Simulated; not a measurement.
# Nudged elastic band run: CH$_{4}$Cl$_{2}$Si

input.yaml

```yaml
crystal:
  periodic: [false, false, false]
  atoms:
    - { symbol: Si, position_ang: [0.110934, -0.04576, 0.226446] }
    - { symbol: H, position_ang: [0.240324, -0.149513, 1.684098] }
    - { symbol: Cl, position_ang: [2.014314, 0.127604, -0.562063] }
    - { symbol: Cl, position_ang: [-0.938088, 1.686576, -0.189768] }
    - { symbol: C, position_ang: [-0.75466, -1.499849, -0.546335] }
    - { symbol: H, position_ang: [-1.759865, -1.60661, -0.133309] }
    - { symbol: H, position_ang: [-0.837264, -1.366108, -1.626071] }
    - { symbol: H, position_ang: [-0.198796, -2.41964, -0.353197] }
basis:
  gaussian: { orbitals: def2-SVP }
hamiltonian:
  xc: hf
neb:
  order_check: false
  images: 5
  f_tol: 0.05
  max_iterations: 60
  final_atoms:
    - { symbol: Si, position_ang: [-1.16850932, 0.08272398, 0.31930261] }
    - { symbol: H, position_ang: [2.02574493, 0.30281684, 2.09805384] }
    - { symbol: Cl, position_ang: [2.1911865, -0.377957, 1.03454315] }
    - { symbol: Cl, position_ang: [-0.96498007, 1.54459303, -1.19888383] }
    - { symbol: C, position_ang: [-1.05396863, -1.47323936, -0.76571013] }
    - { symbol: H, position_ang: [-1.00501541, -2.37883872, -0.15668617] }
    - { symbol: H, position_ang: [-1.9529895, -1.52856467, -1.39108695] }
    - { symbol: H, position_ang: [-0.1945695, -1.44483409, -1.43973151] }
  initial_path:
    images:
      - { positions_ang: [[0.110934, -0.04576, 0.226446], [0.240324, -0.149513, 1.684098], [2.014314, 0.127604, -0.562063], [-0.938088, 1.686576, -0.189768], [-0.75466, -1.499849, -0.546335], [-1.759865, -1.60661, -0.133309], [-0.837264, -1.366108, -1.626071], [-0.198796, -2.41964, -0.353197]] }
      - { positions_ang: [[0.07402409, -0.02983515, 0.14845311], [0.38599383, -0.09466032, 1.62538516], [2.09953451, 0.08888473, -0.2017186], [-0.9633817, 1.7018387, -0.36656849], [-0.79739752, -1.51009755, -0.56762642], [-1.63092247, -1.75012121, -0.0064733], [-1.10847772, -1.32586188, -1.53708676], [-0.18247402, -2.35344732, -0.59456371]] }
      - { positions_ang: [[0.03711418, -0.01391029, 0.07046022], [0.53166367, -0.03980764, 1.56667232], [2.18475501, 0.05016546, 0.15862579], [-0.9886754, 1.7171014, -0.54336897], [-0.84013504, -1.5203461, -0.58891783], [-1.50197994, -1.89363243, 0.12036241], [-1.37969144, -1.28561575, -1.44810252], [-0.16615204, -2.28725465, -0.83593042]] }
      - { positions_ang: [[0.00020427, 0.00201456, -0.00753267], [0.6773335, 0.01504505, 1.50795948], [2.26997552, 0.0114462, 0.51897019], [-1.0139691, 1.73236409, -0.72016946], [-0.88287256, -1.53059465, -0.61020925], [-1.37303741, -2.03714364, 0.24719811], [-1.65090516, -1.24536963, -1.35911827], [-0.14983005, -2.22106197, -1.07729714]] }
      - { positions_ang: [[-0.38936693, 0.0289177, 0.10141242], [1.12680397, 0.11096898, 1.7046576], [2.24371251, -0.11835487, 0.69082784], [-0.99763943, 1.66977374, -0.87974092], [-0.93990458, -1.51147622, -0.66204287], [-1.25036341, -2.151042, 0.11257002], [-1.75159994, -1.33976798, -1.3697745], [-0.1647432, -1.96231935, -1.19810859]] }
      - { positions_ang: [[-0.77893813, 0.05582084, 0.21035751], [1.57627445, 0.20689291, 1.90135572], [2.2174495, -0.24815594, 0.8626855], [-0.98130975, 1.60718339, -1.03931237], [-0.9969366, -1.49235779, -0.7138765], [-1.12768941, -2.26494036, -0.02205808], [-1.85229472, -1.43416632, -1.38043072], [-0.17965635, -1.70357672, -1.31892005]] }
      - { positions_ang: [[-1.16850932, 0.08272398, 0.31930261], [2.02574493, 0.30281684, 2.09805384], [2.1911865, -0.377957, 1.03454315], [-0.96498007, 1.54459303, -1.19888383], [-1.05396863, -1.47323936, -0.76571013], [-1.00501541, -2.37883872, -0.15668617], [-1.9529895, -1.52856467, -1.39108695], [-0.1945695, -1.44483409, -1.43973151]] }
```

Run as:

```bash
$ dft run input.yaml --threads 1 --pin off --max-ram 2048MiB --backend cpu --events-out ev --progress --plain --runs-dir out
```

Output, in part (warnings, iteration lines, the closing report on the highest movable image, with atoms numbered from 0):

```
NEB end point (image 0): max|allowed force component| = 1.187e-2 eV/Å (the criterion of neb.relax_end_points is 1.000e-2)
NEB end point (image 6): max|allowed force component| = 9.694e-3 eV/Å (the criterion of neb.relax_end_points is 1.000e-2)
NEB iter   1: max|band force component| = 5.190e0 eV/Å  barrier→ = 4.8636 eV  barrier← = 1.9695 eV  Δτ_max = 0.2000 Å  (244 SCF iters)
NEB iter   2: max|band force component| = 1.542e0 eV/Å  barrier→ = 3.8642 eV  barrier← = 0.9700 eV  Δτ_max = 0.2000 Å  (160 SCF iters)
NEB iter   3: max|band force component| = 1.546e0 eV/Å  barrier→ = 3.3409 eV  barrier← = 0.4468 eV  Δτ_max = 0.2000 Å  (162 SCF iters)
NEB iter   4: max|band force component| = 4.430e0 eV/Å  barrier→ = 3.9202 eV  barrier← = 1.0261 eV  Δτ_max = 0.1000 Å  (160 SCF iters)
NEB iter   5: max|band force component| = 6.645e-1 eV/Å  barrier→ = 3.9146 eV  barrier← = 1.0204 eV  Δτ_max = 0.1585 Å  (167 SCF iters)
NEB iter   6: max|band force component| = 8.327e-1 eV/Å  barrier→ = 3.9539 eV  barrier← = 1.0597 eV  CI = image 3  Δτ_max = 0.1165 Å  (161 SCF iters)
NEB iter   7: max|band force component| = 3.751e-1 eV/Å  barrier→ = 3.9759 eV  barrier← = 1.0818 eV  CI = image 3  Δτ_max = 0.0842 Å  (163 SCF iters)
NEB iter   8: max|band force component| = 3.758e-1 eV/Å  barrier→ = 3.9464 eV  barrier← = 1.0523 eV  CI = image 3  Δτ_max = 0.0989 Å  (161 SCF iters)
NEB iter   9: max|band force component| = 1.178e-1 eV/Å  barrier→ = 3.9346 eV  barrier← = 1.0405 eV  CI = image 3  Δτ_max = 0.0353 Å  (158 SCF iters)
NEB iter  10: max|band force component| = 7.955e-2 eV/Å  barrier→ = 3.9339 eV  barrier← = 1.0397 eV  CI = image 3  Δτ_max = 0.0423 Å  (149 SCF iters)
NEB iter  11: max|band force component| = 5.821e-2 eV/Å  barrier→ = 3.9337 eV  barrier← = 1.0396 eV  CI = image 3  Δτ_max = 0.0348 Å  (140 SCF iters)
NEB iter  12: max|band force component| = 3.660e-2 eV/Å  barrier→ = 3.9331 eV  barrier← = 1.0389 eV  CI = image 3  Δτ_max = 0.0576 Å  (162 SCF iters)
NEB iter  13: max|band force component| = 1.779e-1 eV/Å  barrier→ = 3.9313 eV  barrier← = 1.0371 eV  CI = image 3  Δτ_max = 0.1716 Å  (36 SCF iters)
NEB iter  14: max|band force component| = 1.548e-1 eV/Å  barrier→ = 3.9263 eV  barrier← = 1.0322 eV  CI = image 3  Δτ_max = 0.1485 Å  (163 SCF iters)
NEB iter  15: max|band force component| = 2.274e-1 eV/Å  barrier→ = 3.9179 eV  barrier← = 1.0237 eV  CI = image 3  Δτ_max = 0.0744 Å  (161 SCF iters)
NEB iter  16: max|band force component| = 2.104e-1 eV/Å  barrier→ = 3.9118 eV  barrier← = 1.0177 eV  CI = image 3  Δτ_max = 0.0745 Å  (163 SCF iters)
NEB iter  17: max|band force component| = 1.944e-1 eV/Å  barrier→ = 3.9057 eV  barrier← = 1.0115 eV  CI = image 3  Δτ_max = 0.0748 Å  (163 SCF iters)
NEB iter  18: max|band force component| = 1.232e-1 eV/Å  barrier→ = 3.8997 eV  barrier← = 1.0056 eV  CI = image 3  Δτ_max = 0.0746 Å  (162 SCF iters)
NEB iter  19: max|band force component| = 1.309e-1 eV/Å  barrier→ = 3.8945 eV  barrier← = 1.0004 eV  CI = image 3  Δτ_max = 0.0749 Å  (163 SCF iters)
NEB iter  20: max|band force component| = 2.624e-1 eV/Å  barrier→ = 3.8908 eV  barrier← = 0.9966 eV  CI = image 3  Δτ_max = 0.0373 Å  (161 SCF iters)
NEB iter  21: max|band force component| = 1.196e-1 eV/Å  barrier→ = 3.8894 eV  barrier← = 0.9953 eV  CI = image 3  Δτ_max = 0.0744 Å  (166 SCF iters)
NEB iter  22: max|band force component| = 6.591e-2 eV/Å  barrier→ = 3.8881 eV  barrier← = 0.9940 eV  CI = image 3  Δτ_max = 0.0748 Å  (160 SCF iters)
NEB iter  23: max|band force component| = 3.670e-2 eV/Å  barrier→ = 3.8881 eV  barrier← = 0.9939 eV  CI = image 3  Δτ_max = 0.0000 Å  (317 SCF iters)
Total energy: -33951.53146419 eV, -1247.6957681343 hartree
Atom 0 at    -0.471496     0.119613     0.308635 Å, force    -0.005882    -0.011820    -0.006793 eV/Å
Atom 1 at     0.736648     0.161519     1.431293 Å, force    -0.001337     0.000270    -0.000684 eV/Å
Atom 2 at     2.071978    -0.347353     0.770871 Å, force     0.003160     0.000077     0.000389 eV/Å
Atom 3 at    -0.550823     1.613348    -1.124604 Å, force     0.000393     0.000489     0.002526 eV/Å
Atom 4 at    -0.905417    -1.469311    -0.585213 Å, force     0.008021     0.026981     0.003090 eV/Å
Atom 5 at    -0.720937    -2.330748     0.057377 Å, force    -0.000738    -0.004524     0.001412 eV/Å
Atom 6 at    -1.963886    -1.452104    -0.858485 Å, force    -0.002155    -0.003536     0.000435 eV/Å
Atom 7 at    -0.319170    -1.568264    -1.500072 Å, force    -0.001462    -0.007938    -0.000377 eV/Å
Dipole moment:    -0.603555    -0.262775     0.019158 e Å
```

The run converged. The band force fell under the threshold earlier too, but the program's further tests of the path sent the band on. The profile has 2 maxima (images 1, 3) with wells between them (image 2): this band takes more than one step, which may be the mechanism or a detour left from its start path. Neighbouring images differ by up to 3.9 eV, so the band resolves the path poorly. A vibrational analysis at the climbing image gives one clearly imaginary mode, 1417i cm⁻¹: a first-order saddle point. The orbitals stay closed-shell, which can raise the energy where a bond breaks towards radicals; this wasn't checked here.

Final band (atoms are numbered from 1 in the order of the input):

```tsv
image	path coordinate (Å)	energy (eV)	Si1–H2 (Å)	Si1–Cl3 (Å)	H2–Cl3 (Å)
0	0.00	0.00	1.47	2.07	2.88
1	1.49	0.08	1.47	2.07	2.87
2	2.98	0.01	1.47	2.06	2.92
3	4.46	3.89	1.65	2.63	1.57
4	5.13	3.10	2.41	3.10	1.28
5	5.80	2.92	3.16	3.31	1.27
6	6.47	2.89	3.66	3.47	1.27
```

Time of the run: 2.7 min on 1 thread of Arm Neoverse V1, on a shared host, peak memory 0.17 GiB.
